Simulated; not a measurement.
**Molecular dynamics of CH9FO2Si3**

input.yaml

```yaml
crystal:
  periodic: [false, false, false]
  atoms:
    - { symbol: Si, position_ang: [0.202814, -0.3575, 0.347072] }
    - { symbol: C, position_ang: [-0.041004, 0.325802, 2.091749] }
    - { symbol: H, position_ang: [-1.10649, 0.491542, 2.322291] }
    - { symbol: H, position_ang: [0.365736, -0.364521, 2.849178] }
    - { symbol: H, position_ang: [0.481864, 1.290191, 2.203017] }
    - { symbol: O, position_ang: [1.836978, -0.157472, -0.07535] }
    - { symbol: Si, position_ang: [2.459177, -1.291368, -1.208226] }
    - { symbol: H, position_ang: [1.600371, -1.496843, -2.374984] }
    - { symbol: H, position_ang: [3.723486, -0.722676, -1.657454] }
    - { symbol: H, position_ang: [2.737956, -2.596096, -0.609321] }
    - { symbol: F, position_ang: [-0.747212, 0.481772, -0.709025] }
    - { symbol: O, position_ang: [-0.095312, -2.027271, 0.142471] }
    - { symbol: Si, position_ang: [-1.674577, -2.603911, 0.482017] }
    - { symbol: H, position_ang: [-2.059167, -2.38642, 1.878194] }
    - { symbol: H, position_ang: [-2.699597, -1.981383, -0.358114] }
    - { symbol: H, position_ang: [-1.648923, -4.035447, 0.215084] }
basis:
  gaussian: { orbitals: STO-3G }
hamiltonian:
  xc: pbe
md:
  timestep: 2.5
  n_steps: 40
  ensemble: nve
  temperature: 300.0
  initial_velocities: maxwell_boltzmann
  seed: 278875
```

Run as:

```bash
$ dft run input.yaml --threads 1 --pin off --max-ram 2048MiB --backend cpu --events-out ev --progress --plain --runs-dir out
```

It starts from a relaxed structure.

Output, in part (step lines, the closing report, with atoms numbered from 0):

```
md step     0: t =     0.00 fs  T =   300.0 K  F+E_penalty+E_count = -31225.64072040 eV  E_kin = 0.542892 eV  conserved = -31225.09782840 eV  (24 SCF iters)
md step     1: t =     2.50 fs  T =   247.0 K  F+E_penalty+E_count = -31225.48881934 eV  E_kin = 0.446990 eV  conserved = -31225.04182958 eV  (26 SCF iters)
md step     2: t =     5.00 fs  T =   208.9 K  F+E_penalty+E_count = -31225.44857272 eV  E_kin = 0.378121 eV  conserved = -31225.07045142 eV  (26 SCF iters)
md step     3: t =     7.50 fs  T =   163.6 K  F+E_penalty+E_count = -31225.34694857 eV  E_kin = 0.296106 eV  conserved = -31225.05084219 eV  (27 SCF iters)
md step     4: t =    10.00 fs  T =   151.2 K  F+E_penalty+E_count = -31225.30114876 eV  E_kin = 0.273627 eV  conserved = -31225.02752170 eV  (26 SCF iters)
md step     5: t =    12.50 fs  T =   191.3 K  F+E_penalty+E_count = -31225.42064002 eV  E_kin = 0.346177 eV  conserved = -31225.07446254 eV  (27 SCF iters)
md step     6: t =    15.00 fs  T =   176.2 K  F+E_penalty+E_count = -31225.34836970 eV  E_kin = 0.318780 eV  conserved = -31225.02958950 eV  (27 SCF iters)
md step     7: t =    17.50 fs  T =   180.5 K  F+E_penalty+E_count = -31225.40012909 eV  E_kin = 0.326624 eV  conserved = -31225.07350545 eV  (27 SCF iters)
md step     8: t =    20.00 fs  T =   135.4 K  F+E_penalty+E_count = -31225.30990155 eV  E_kin = 0.245073 eV  conserved = -31225.06482825 eV  (27 SCF iters)
md step     9: t =    22.50 fs  T =   102.2 K  F+E_penalty+E_count = -31225.23892593 eV  E_kin = 0.184903 eV  conserved = -31225.05402279 eV  (26 SCF iters)
md step    10: t =    25.00 fs  T =   106.7 K  F+E_penalty+E_count = -31225.27493324 eV  E_kin = 0.193066 eV  conserved = -31225.08186675 eV  (28 SCF iters)
md step    11: t =    27.50 fs  T =   106.0 K  F+E_penalty+E_count = -31225.22757519 eV  E_kin = 0.191881 eV  conserved = -31225.03569419 eV  (28 SCF iters)
md step    12: t =    30.00 fs  T =   149.6 K  F+E_penalty+E_count = -31225.33751749 eV  E_kin = 0.270727 eV  conserved = -31225.06679031 eV  (28 SCF iters)
md step    13: t =    32.50 fs  T =   144.1 K  F+E_penalty+E_count = -31225.30732665 eV  E_kin = 0.260829 eV  conserved = -31225.04649795 eV  (27 SCF iters)
md step    14: t =    35.00 fs  T =   124.0 K  F+E_penalty+E_count = -31225.25903076 eV  E_kin = 0.224451 eV  conserved = -31225.03457935 eV  (27 SCF iters)
md step    15: t =    37.50 fs  T =   110.6 K  F+E_penalty+E_count = -31225.26980637 eV  E_kin = 0.200092 eV  conserved = -31225.06971389 eV  (27 SCF iters)
md step    16: t =    40.00 fs  T =   103.9 K  F+E_penalty+E_count = -31225.22783411 eV  E_kin = 0.187994 eV  conserved = -31225.03983967 eV  (27 SCF iters)
md step    17: t =    42.50 fs  T =   150.5 K  F+E_penalty+E_count = -31225.35117262 eV  E_kin = 0.272283 eV  conserved = -31225.07888924 eV  (25 SCF iters)
md step    18: t =    45.00 fs  T =   174.1 K  F+E_penalty+E_count = -31225.38643471 eV  E_kin = 0.314998 eV  conserved = -31225.07143716 eV  (26 SCF iters)
md step    19: t =    47.50 fs  T =   185.3 K  F+E_penalty+E_count = -31225.39693384 eV  E_kin = 0.335260 eV  conserved = -31225.06167374 eV  (26 SCF iters)
md step    20: t =    50.00 fs  T =   168.7 K  F+E_penalty+E_count = -31225.38086543 eV  E_kin = 0.305230 eV  conserved = -31225.07563574 eV  (26 SCF iters)
md step    21: t =    52.50 fs  T =   141.8 K  F+E_penalty+E_count = -31225.28393690 eV  E_kin = 0.256602 eV  conserved = -31225.02733446 eV  (27 SCF iters)
md step    22: t =    55.00 fs  T =   158.2 K  F+E_penalty+E_count = -31225.34116238 eV  E_kin = 0.286356 eV  conserved = -31225.05480629 eV  (26 SCF iters)
md step    23: t =    57.50 fs  T =   174.6 K  F+E_penalty+E_count = -31225.36091392 eV  E_kin = 0.316002 eV  conserved = -31225.04491224 eV  (26 SCF iters)
md step    24: t =    60.00 fs  T =   198.2 K  F+E_penalty+E_count = -31225.40827529 eV  E_kin = 0.358674 eV  conserved = -31225.04960141 eV  (27 SCF iters)
md step    25: t =    62.50 fs  T =   190.7 K  F+E_penalty+E_count = -31225.42368770 eV  E_kin = 0.345014 eV  conserved = -31225.07867346 eV  (26 SCF iters)
md step    26: t =    65.00 fs  T =   159.5 K  F+E_penalty+E_count = -31225.34438704 eV  E_kin = 0.288703 eV  conserved = -31225.05568403 eV  (26 SCF iters)
md step    27: t =    67.50 fs  T =   135.2 K  F+E_penalty+E_count = -31225.31780952 eV  E_kin = 0.244731 eV  conserved = -31225.07307861 eV  (28 SCF iters)
md step    28: t =    70.00 fs  T =   121.7 K  F+E_penalty+E_count = -31225.27482978 eV  E_kin = 0.220320 eV  conserved = -31225.05450953 eV  (27 SCF iters)
md step    29: t =    72.50 fs  T =   138.9 K  F+E_penalty+E_count = -31225.30242088 eV  E_kin = 0.251385 eV  conserved = -31225.05103564 eV  (26 SCF iters)
md step    30: t =    75.00 fs  T =   155.5 K  F+E_penalty+E_count = -31225.34536280 eV  E_kin = 0.281337 eV  conserved = -31225.06402630 eV  (27 SCF iters)
md step    31: t =    77.50 fs  T =   151.5 K  F+E_penalty+E_count = -31225.32025861 eV  E_kin = 0.274139 eV  conserved = -31225.04611971 eV  (27 SCF iters)
md step    32: t =    80.00 fs  T =   130.7 K  F+E_penalty+E_count = -31225.30075795 eV  E_kin = 0.236478 eV  conserved = -31225.06427990 eV  (26 SCF iters)
md step    33: t =    82.50 fs  T =   105.8 K  F+E_penalty+E_count = -31225.24992164 eV  E_kin = 0.191496 eV  conserved = -31225.05842566 eV  (27 SCF iters)
md step    34: t =    85.00 fs  T =   102.3 K  F+E_penalty+E_count = -31225.23886967 eV  E_kin = 0.185054 eV  conserved = -31225.05381521 eV  (26 SCF iters)
md step    35: t =    87.50 fs  T =   133.0 K  F+E_penalty+E_count = -31225.31420801 eV  E_kin = 0.240737 eV  conserved = -31225.07347064 eV  (28 SCF iters)
md step    36: t =    90.00 fs  T =   156.3 K  F+E_penalty+E_count = -31225.33730604 eV  E_kin = 0.282789 eV  conserved = -31225.05451699 eV  (26 SCF iters)
md step    37: t =    92.50 fs  T =   158.0 K  F+E_penalty+E_count = -31225.35216246 eV  E_kin = 0.285962 eV  conserved = -31225.06620048 eV  (27 SCF iters)
md step    38: t =    95.00 fs  T =   138.8 K  F+E_penalty+E_count = -31225.30863830 eV  E_kin = 0.251245 eV  conserved = -31225.05739296 eV  (27 SCF iters)
md step    39: t =    97.50 fs  T =   108.8 K  F+E_penalty+E_count = -31225.24041967 eV  E_kin = 0.196829 eV  conserved = -31225.04359103 eV  (26 SCF iters)
md step    40: t =   100.00 fs  T =   121.0 K  F+E_penalty+E_count = -31225.29374546 eV  E_kin = 0.218984 eV  conserved = -31225.07476113 eV  (25 SCF iters)
Total energy: -31225.29377443 eV, -1147.5083809461 hartree
Atom 0 at     0.208368    -0.296722     0.400909 Å, force    -0.094346    -0.097234     0.141872 eV/Å
Atom 1 at     0.033733     0.476933     2.110586 Å, force     0.668995    -0.353815     0.773356 eV/Å
Atom 2 at    -0.815045     1.156820     2.273312 Å, force    -0.080153     0.066819    -0.165284 eV/Å
Atom 3 at    -0.052102    -0.361604     2.853151 Å, force    -0.070754     0.541350    -0.435555 eV/Å
Atom 4 at     0.979698     1.009994     2.376924 Å, force    -0.529771    -0.101392    -0.197390 eV/Å
Atom 5 at     1.867766    -0.326755     0.073729 Å, force    -0.155631     0.858612     0.418270 eV/Å
Atom 6 at     2.322377    -1.250505    -1.265484 Å, force     0.076993    -1.044758    -0.623715 eV/Å
Atom 7 at     1.296252    -1.561432    -2.249554 Å, force    -0.266471     0.458727    -0.215947 eV/Å
Atom 8 at     3.366506    -0.447217    -1.897820 Å, force     0.177555    -0.372300    -0.046522 eV/Å
Atom 9 at     2.705195    -2.633091    -0.909678 Å, force     0.485562     0.535280     0.155939 eV/Å
Atom 10 at    -0.716306     0.338974    -0.814933 Å, force     0.177323     0.233575     0.223088 eV/Å
Atom 11 at    -0.092192    -1.941115     0.413539 Å, force     0.462165    -0.515534    -0.002969 eV/Å
Atom 12 at    -1.613294    -2.640897     0.350627 Å, force    -0.157795    -0.375870    -1.063084 eV/Å
Atom 13 at    -2.169962    -2.725457     1.673592 Å, force    -0.361885    -0.244514     0.544781 eV/Å
Atom 14 at    -2.517475    -1.869225    -0.492131 Å, force    -0.257527     0.066626     0.013049 eV/Å
Atom 15 at    -1.459729    -3.961879    -0.300695 Å, force    -0.074261     0.344430     0.480111 eV/Å
Dipole moment:    -0.169858     0.089140     0.115814 e Å
```

The run went to its last step. The conserved energy stayed within 4.5 meV per atom of its start (net change 1.4 meV per atom), so there is no drift, though single steps change it by up to 56 meV in the whole system, a sign of fast motions only just resolved. Over the second half the temperature averaged 0.48 of the 300 K drawn at the start: a run that starts near a minimum puts about half its kinetic energy into the potential. A step of 2.5 fs is long for free X–H stretches (periods near 10 fs) and can bias their spread and the temperature. A run of 0.1 ps of so small a system gives no equilibrium averages. Limits of this set-up: minimal basis.

The same pairs are bonded in the first frame and the last. Pairs count as bonded within 1.25 times the sum of covalent radii (0.12 Å more for H–H).

Last frame:

```xyz
16
Properties=species:S:1:pos:R:3
Si 0.208 -0.297 0.401
C 0.034 0.477 2.111
H -0.815 1.157 2.273
H -0.052 -0.362 2.853
H 0.980 1.010 2.377
O 1.868 -0.327 0.074
Si 2.322 -1.250 -1.266
H 1.296 -1.561 -2.250
H 3.366 -0.447 -1.898
H 2.705 -2.633 -0.910
F -0.716 0.339 -0.815
O -0.092 -1.941 0.413
Si -1.613 -2.641 0.351
H -2.170 -2.725 1.674
H -2.518 -1.869 -0.492
H -1.460 -3.962 -0.301
```

Time of the run: 2.8 min on 1 thread of Arm Neoverse V2, on a shared host, peak memory 0.12 GiB.
